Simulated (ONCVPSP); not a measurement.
# Pseudopotential generation for Co: ONCV, PBEsol, scalar-relativistic.

* Element: Co
* Generator: ONCVPSP 4.0.1
* Type: optimised norm-conserving Vanderbilt (ONCV)
* Functional: PBEsol
* Relativity: scalar-relativistic
* Frozen core: [Ar]
* Valence charge: 9
* Reference configuration: 3d7 4s1.75 4p0.25
* Partial waves: 4s: rc 1.80 bohr, ncon 4, nbas 8, qcut 4.7 1/bohr, 2 projectors, debl 1.2 Ha; 4p: rc 3.40 bohr, ncon 5, nbas 9, qcut 2.2 1/bohr, 2 projectors, debl 2.5 Ha; 3d: rc 1.50 bohr, ncon 5, nbas 10, qcut 11.8 1/bohr, 2 projectors, debl 3.6 Ha
* Local potential: polynomial inside 1.50 bohr (lpopt 3, dvloc0 2 Ha)
* Core correction: Teter function, fcfact 5, rcfact 1.6

(1) Estimate the cutoffs (Ha) at which the residual kinetic energy of the hardest occupied pseudo-wave falls to 1 and 0.1 mHa per electron.

(2) Does the potential have ghost states?

(3) Which valence shell sets the plane-wave cutoff?

Answers

(1) 52 Ha and 59 Ha.

(2) Ghosts flagged at negative energy: s at -102.5 eV; no localised positive-energy state flagged. A true bound ghost makes a file unfit for plane-wave use.

(3) 3d: 52 Ha for 1 mHa per electron, against 5 Ha for 4s.

Its largest configuration-test error is -16 meV (3d7 4s1 4p0). 1 of 4 tests not solved or not reliable.

The ONCVPSP run behind this needed 6.4 s on one thread (processor not recorded).
